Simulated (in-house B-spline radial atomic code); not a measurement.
Ionising Sg77+ with different functionals

Computed with an all-electron radial atomic-structure program (B-spline basis): scalar-relativistic (spin-free X2C) Hamiltonian, Fermi nucleus of rms radius 5.96664 fm, spin-polarised at highest spin, spherical fractional occupations for the functionals. The ionisation energy is the difference of two self-consistent energies, [Ar] 3d10 4s1 → [Ar] 3d10, without Breit or QED terms; ε is the level of the shell that loses the electron (its least bound occupied spin orbital). There is no spin-orbit coupling in this Hamiltonian.

```tsv
method	rung	ΔSCF (eV)	-ε(4s) (eV)
HF fractional	Hartree-Fock	6962.2	6962.6
PBE	GGA	?	?
AM05	GGA	6971.7	6926.4
TPSS	meta-GGA	6973.2	6927.1
B3LYP	global hybrid	6974.8	6937.4
wB97X	range-separated hybrid	?	?
LC-wPBE	range-separated hybrid	6978.0	6936.7
```

What does PBE give?

ΔSCF 6977.5 eV, and -ε(4s) = 6929.6 eV.

What does wB97X give?

ΔSCF 6962.9 eV, and -ε(4s) = 6937.9 eV.

How do they compare with the NIST value?

NIST lists 6950 eV ± 120 (tabulated theory, ground level to ground level). Errors run from +12.2 to +28.0 eV; all lie within about twice that uncertainty, so the table can't rank the methods.

Cost: 7 timed runs behind this took 0.24 to 0.78 s of wall time each (median 0.45 s), on one thread (processor not recorded).
